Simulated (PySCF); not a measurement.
imidazole (C$_{3}$H$_{4}$N$_{2}$), singlet, at a GFN2-xTB geometry. Base run: PBE/6-31G* (PySCF).

Input for PySCF:
```python
from pyscf import gto, scf, dft

mol = gto.Mole()
mol.atom = '''
    C    -0.879269   -0.763397    0.048585
    C    -0.962022    0.564327   -0.254218
    N     0.318058    1.038099   -0.184916
    C     1.103340   -0.013495    0.152381
    N     0.411577   -1.105822    0.298599
    H    -1.662052   -1.492458    0.102696
    H    -1.792416    1.191529   -0.504419
    H     0.610086    1.986625   -0.353685
    H     2.164639    0.063751    0.279140
'''
mol.basis = '6-31g*'
mol.charge = 0
mol.spin = 0
mol.verbose = 4
mol.build()

mf = dft.RKS(mol)
mf.xc = 'pbe'
mf.kernel()
```

Variants of this job, named by their change:

```json
[
 {"change": "base", "E (Eh)": "-225.93588", "HOMO (eV)": "-5.27", "HOMO-LUMO gap (eV)": "5.47", "dipole (D)": "3.62", "core-seconds (rough)": "10", "outcome": "converged"},
 {"change": "functional = wb97m_v", "E (Eh)": "-", "HOMO (eV)": "-", "HOMO-LUMO gap (eV)": "-", "dipole (D)": "-", "core-seconds (rough)": "-", "outcome": "cut at the time limit"},
 {"change": "functional = b3lyp; dispersion = d3bj", "E (Eh)": "-226.21970", "HOMO (eV)": "-6.10", "HOMO-LUMO gap (eV)": "7.13", "dipole (D)": "3.69", "core-seconds (rough)": "10", "outcome": "converged"},
 {"change": "functional = o3lyp", "E (Eh)": "-226.13762", "HOMO (eV)": "-5.70", "HOMO-LUMO gap (eV)": "6.48", "dipole (D)": "3.64", "core-seconds (rough)": "10", "outcome": "converged"},
 {"change": "functional = bhandhlyp", "E (Eh)": "-226.07306", "HOMO (eV)": "-7.25", "HOMO-LUMO gap (eV)": "9.65", "dipole (D)": "3.78", "core-seconds (rough)": "10", "outcome": "converged"},
 {"change": "functional = camb3lyp", "E (Eh)": "-226.09379", "HOMO (eV)": "-7.63", "HOMO-LUMO gap (eV)": "10.10", "dipole (D)": "3.75", "core-seconds (rough)": "20", "outcome": "converged"},
 {"change": "functional = x3lyp", "E (Eh)": "-226.10598", "HOMO (eV)": "-6.13", "HOMO-LUMO gap (eV)": "7.28", "dipole (D)": "3.69", "core-seconds (rough)": "10", "outcome": "converged"},
 {"change": "functional = lda,vwn", "E (Eh)": "-224.26099", "HOMO (eV)": "-5.44", "HOMO-LUMO gap (eV)": "5.45", "dipole (D)": "3.70", "core-seconds (rough)": "7", "outcome": "converged"},
 {"change": "functional = m062x", "E (Eh)": "-226.11646", "HOMO (eV)": "-7.54", "HOMO-LUMO gap (eV)": "9.77", "dipole (D)": "3.76", "core-seconds (rough)": "20", "outcome": "converged"},
 {"change": "functional = b97m_v", "E (Eh)": "-", "HOMO (eV)": "-", "HOMO-LUMO gap (eV)": "-", "dipole (D)": "-", "core-seconds (rough)": "-", "outcome": "cut at the time limit"},
 {"change": "functional = blyp", "E (Eh)": "-226.12287", "HOMO (eV)": "-5.04", "HOMO-LUMO gap (eV)": "5.42", "dipole (D)": "3.59", "core-seconds (rough)": "10", "outcome": "converged"},
 {"change": "functional = b3lyp5", "E (Eh)": "-226.07525", "HOMO (eV)": "-6.01", "HOMO-LUMO gap (eV)": "7.13", "dipole (D)": "3.69", "core-seconds (rough)": "10", "outcome": "converged"},
 {"change": "functional = b3lyp; dispersion = d4", "E (Eh)": "-226.21918", "HOMO (eV)": "-6.10", "HOMO-LUMO gap (eV)": "7.13", "dipole (D)": "3.69", "core-seconds (rough)": "10", "outcome": "converged"}
]
```

Absolute energies of different levels of theory aren't comparable as measures of quality.
